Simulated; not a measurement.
Reactions of C6H12O (`CCCCC(C)=O`).

Isolated molecules relaxed with PBE0-D4/def2-TZVP; ΔE leaves out vibrations. CCSD(T)/CBS is the MP2 limit (def2-TZVPP, def2-QZVPP) plus CCSD(T) − MP2 in def2-TZVPP, frozen cores. This one scheme is used for every species. Triplets are unrestricted, without spin–orbit coupling. Elements past krypton have def2 core potentials. For Cd outer-core shells are correlated without core-valence functions, which leaves a few kJ/mol of doubt a bond. Each species was taken in one conformer, which may not be the lowest.

```tsv
reaction	HF/CBS(def2) (eV)	CCSD/CBS(def2) (eV)
`CCCCC(C)=O` + `COC(C)(C)C` → `CCCCOC(C)(C)C` + acetone	-0.13	-0.12
`CCCCC(C)=O` → `CCCCC=O` + `[CH2]` (triplet)	3.35	4.74
`CCCCC(C)=O` + `[SH][Cd][Cl]` → `C[S][Cd][Cl]` + `CCCCC=O`	0.66	0.62
`CCCCC(C)=O` + acetaldehyde → `CC(=O)CC(C)=O` + propane	-0.23	-0.23
`CCCCC(C)=O` + NH₃ → `CCCCC(N)=O` + CH₄	-0.58	-0.46
`CCCCC(C)=O` + `N[SiH3]` → `CCN[SiH3]` + `CCC(C)=O`	0.25	0.34
`CCCCC(C)=O` + `CCCCN` → `CCCCNCCCC` + acetaldehyde	0.50	0.56
`CCCCC(C)=O` + H₂ → acetone + propane	-0.88	-0.64
`CCCCC(C)=O` + H₂ → `CCCC(C)=O` + CH₄	-0.83	-0.69
`CCCCC(C)=O` → `CCCC(C)=O` + `[CH2]` (triplet)	3.05	4.45
```

Problem. Give the CCSD(T)/CBS values in the same order. (An estimate is asked.)

Solution. The program gave: -0.12, 4.86, 0.60, -0.24, -0.46, 0.35, 0.56, -0.58, -0.65, 4.56 eV.

Largest T1 diagnostic: 0.015, for `CC(=O)CC(C)=O`.

Wall times of runs on species here (2 to 28 atoms): PBE0-D4/def2-TZVPP single point (21 runs), 0.05 to 14 s each on 2 to 8 threads, plus one NVIDIA H100 GPU for 7 of the runs; PBE0-D4/def2-TZVP vibrational analysis (13 runs), 0.15 s to 5 min each on 2 to 8 threads. They ran on various AMD EPYC, Arm Neoverse and Intel Xeon processors (where recorded). Some hosts and some GPUs were shared, so the times are rough. The program was a development build.
